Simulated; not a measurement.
Results at the PBE0-D4/def2-TZVP geometry: HOMO–LUMO gap (PBE0/def2-TZVPP) 7.85 eV; size of the dipole moment (B3LYP/def2-TZVPP) 3.24 D; LUMO energy (ωB97M-V/def2-TZVPP) 0.80 eV.

Each molecule was computed in one conformer, which needn't be the lowest.

**Question.** Which molecule gave them?
A. `C[N](C)[Hf]([OH])([Cl])[N](C)C`
B. `C[NH][Hf]([NH]C)([NH]C)[NH]C`
C. `[F][Hf]([F])([Br])[Br]`
D. `C[O][Hf]([Cl])([Cl])[Cl]`

**Answer.** D. The others give `C[N](C)[Hf]([OH])([Cl])[N](C)C`: 6.49, 3.21, 1.25; `C[NH][Hf]([NH]C)([NH]C)[NH]C`: 6.35, 0.37, 1.51; `[F][Hf]([F])([Br])[Br]`: 7.19, 0.17, 0.18.

B3LYP here is the variant with VWN-RPA as its local correlation; programs differ in this.

Wall-clock time of a run on species here: PBE0-D4/def2-TZVP vibrational analysis, 1.9 min. It ran on 4 threads of Arm Neoverse V1. Shared host; development build.
